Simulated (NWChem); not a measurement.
```
                 SMILES  formula  geometry optimised at
-  --------------------  -------  ---------------------
A        [SeH][Te][SeH]  H2TeSe2    PBE-D3(BJ)/def2-SVP
B         [SeH][Zn][SH]  ZnH2SeS          PBE0/def2-SVP
C               OB(Cl)I   BHOICl          PBE0/def2-SVP
D  [C-](#[O+])->[Ag][F]    CAgFO          PBE0/def2-SVP
```

Q: Rank by vertical ionisation energy (ΔSCF), lowest first, as NWChem gives it at B3LYP/def2-SVP; def2 core potentials past Kr. Flexible species stand in one conformer each, which need not be the lowest.

A: A (8.65 eV), B (8.99 eV), C (9.85 eV), D (10.92 eV)
